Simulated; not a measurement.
Values are calculated unless marked as measured or tabulated.
All-electron atom: Ce3+ in [Xe] 4f1.

Level of theory: Dirac Kohn-Sham, PBE, spin-unpolarised, spherical densities, finite nucleus; open shells fill j = l - 1/2 first; Fermi nuclear charge, rms radius 4.8771 fm (a radial shooting solver on a logarithmic mesh with Libxc functionals).

Energy parts (Ry):
total: -17726.8705
kinetic: 19016.9814
electron-nucleus: -43082.0133
Hartree: 6757.0264
exchange-correlation: -418.8650

Orbitals (lengths in bohr, moments of r in powers of bohr):
orbital  occ.  eigenvalue (Ry)      <r^2>      <r>
1s1/2       2        -2958.678  0.0008209  0.02457
2s1/2       2        -474.9978    0.01300   0.1047
2p1/2       2        -448.5795   0.009534  0.08795
2p3/2       4        -415.7559    0.01080  0.09415
3s1/2       2        -103.6402    0.08862   0.2783
3p1/2       2        -92.44981    0.08352   0.2681
3p3/2       4        -85.99902    0.09105   0.2802
3d3/2       4        -66.43083    0.07456   0.2513
3d5/2       6        -65.04559    0.07670   0.2551
4s1/2       2        -22.34613     0.4583   0.6373
4p1/2       2        -18.18902     0.4895   0.6561
4p3/2       4        -16.80354     0.5307   0.6833
4d3/2       4         -9.97790     0.6326   0.7386
4d5/2       6         -9.73509     0.6491   0.7482
4f5/2       1         -2.11636      1.430    1.056
4f7/2       0         -2.09121      1.456    1.065
5s1/2       2         -4.67351      2.532    1.503
5p1/2       2         -3.52023      3.130    1.667
5p3/2       4         -3.30837      3.402    1.738

The highest occupied level is 4f5/2 at -28.795 eV. The electron density at the nucleus is 3.829e+05 e/bohr^3. For comparison, the ionisation energy in NIST's Atomic Spectra Database is 36.91 eV (semi-empirical). In exact Kohn-Sham theory the highest level is minus the ionisation energy, but local and semilocal functionals leave it too shallow, through self-interaction and a potential that decays too fast; potentials with the right tail come closer. The density falls to 0.001 e/bohr^3 at r = 3.47 bohr. Summed over all electrons, <r^2> = 38.36 bohr^2, which gives a Langevin (diamagnetic) susceptibility term of -30.4 x 10^-6 cm^3/mol.

Beside tabulated values, note that spin-unpolarised runs miss the spin-polarisation part of the exchange energy of open shells.

The calculation behind this took 0.18 s of wall time on one thread of Arm Neoverse N1. The host was shared, so the time is rough.
